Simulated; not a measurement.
Reaction (substitution at a C–C bond): `CC#CBO` + `CCO` → `CCOC` + `C#CBO`

Program: an electronic-structure code. Geometries: PBE0-D4/def2-TZVP. ΔE: electronic, gas phase. CCSD(T)/CBS adds triple-zeta CCSD(T) − MP2 to the extrapolated MP2 energy (def2 sets, frozen cores). Each species was taken in one conformer, which may not be the lowest.

`CC#CBO`:

```xyz
10

C    -1.601   -0.708   -1.426
C    -0.553   -0.227   -0.552
C     0.320    0.170    0.185
B     1.445    0.708    1.047
O     1.496    0.369    2.358
H    -1.183   -1.343   -2.211
H    -2.111    0.128   -1.912
H    -2.343   -1.289   -0.875
H     2.284    1.428    0.578
H     2.246    0.763    2.809
```

`CCO`:

```xyz
9

C    -0.484    0.774   -0.030
C     0.615   -0.265   -0.076
O     0.288   -1.443    0.634
H    -0.176    1.687   -0.546
H    -0.731    1.026    1.004
H    -1.392    0.409   -0.518
H     1.521    0.120    0.399
H     0.873   -0.498   -1.119
H    -0.514   -1.810    0.253
```

`CCOC`:

Z-matrix (Å, degrees):
```
C
C 1 1.507
H 1 1.092 2 110.6
H 1 1.092 2 110.6 3 -119.9
H 1 1.092 2 110.4 3 120.0
O 2 1.405 1 108.9 3 59.9
H 2 1.102 1 110.6 3 -60.9
H 2 1.102 1 110.6 3 -179.2
C 6 1.399 2 112.4 1 180.0
H 9 1.090 6 107.7 2 -180.0
H 9 1.100 6 111.6 2 60.6
H 9 1.100 6 111.6 2 -60.6
```

`C#CBO`:

```xyz
7

C    -1.340   -0.121   -1.223
C    -0.473   -0.228   -0.390
B     0.622   -0.377    0.666
O     1.337    0.686    1.092
H    -2.106   -0.031   -1.958
H     0.881   -1.438    1.148
H     1.079    1.509    0.665
```

```tsv
species	CCSD(T)/CBS(def2) energy (Eh)
`CC#CBO`	-217.13731
`CCO`	-154.88256
`CCOC`	-194.12862
`C#CBO`	-177.86821
```

**Question.** Work out ΔE.

**Answer.** ΔE = (-194.12862) + (-177.86821) − (-217.13731) − (-154.88256) = 0.02304 Eh = +60.5 kJ/mol.

Largest T1 diagnostic among the species: 0.015.

At CCSD(T), def2-SVP lies −5.5 kJ/mol from the extrapolated value and def2-TZVPP −1.9 kJ/mol. Leaving LDA and LC-ωPBE aside and taking each functional with its dispersion term where it has one, the values, not all of them listed here, spread over 9.2 kJ/mol, from ωB97X-V to HSE06-D4.

Wall-clock times of runs on species here (7 to 12 atoms): LC-wPBE/def2-TZVPP single point (2 runs), 1.3 to 1.7 s each; PBE0-D4/def2-TZVPP single point (4 runs), 1.1 to 4.3 s each; HSE06-D4/def2-TZVPP single point, 5.5 s; wB97X-V/def2-TZVPP single point (4 runs), 3.4 to 14 s each; CCSD(T)/def2-TZVPP single point (4 runs), 27 s to 2.8 min each; PBE0-D4/def2-TZVP vibrational analysis (4 runs), 57 s to 5.2 min each. They ran on 2 threads of AMD EPYC 9R45 or Arm Neoverse V2 (where recorded). Some hosts were shared, and the program was a development build.
